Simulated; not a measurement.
Effect of the nuclear size on the mendelevium ion Md+, [Rn] 5f13 7s1. All-electron calculation, Dirac Kohn-Sham, LDA (Slater exchange, Perdew-Wang correlation), spin-unpolarised, spherical densities, finite nucleus; open shells are shared between the two j in proportion to 2j + 1; Fermi nuclear charge, rms radius 5.89 fm. Program: a radial shooting solver on a logarithmic mesh with Libxc functionals. The rms radius is varied about that value; shifts are against it.

| rms radius (fm) | total energy shift (eV) | density at nucleus (e/bohr^3) | 1s1/2 shift (meV) | 2s1/2 shift (meV) | 5p1/2 shift (meV) | 6s1/2 shift (meV) | 6p1/2 shift (meV) | 7s1/2 shift (meV) | 7p1/2 (empty) shift (meV) |
|---|---|---|---|---|---|---|---|---|---|
| 4.749 | -317 | 1.54e+07 | -119000 | -22200 | -41.2 | -79.4 | -4.20 | -6.62 | 0.994 |
| 5.6034 | -81.9 | 1.37e+07 | -30700 | -5730 | -10.7 | -20.5 | -1.09 | -1.71 | 0.256 |
| 5.8921 | 0 | 1.322e+07 | 0.000 | 0.000 | 0.000 | 0.000 | 0.000 | 0.000 | 0.000 |
| 6.3929 | 145 | 1.248e+07 | 54400 | 10100 | 19.0 | 36.2 | 1.94 | 3.02 | -0.452 |
| 6.5579 | 193 | 1.225e+07 | 72600 | 13500 | 25.3 | 48.4 | 2.60 | 4.03 | -0.603 |

Slopes of the eigenvalues against <r^2> in GHz/fm^2, as finite differences over the two radii next to the reference (eigenvalue slopes, not the field-shift constants of lines): 1s1/2 2170000, 2s1/2 405000, 5p1/2 757, 6s1/2 1450, 6p1/2 77.5, 7s1/2 121, 7p1/2 (empty) -18.1.

Time and hardware: 5 timed runs behind this took 0.23 s of wall time each, on one thread (processor not recorded).
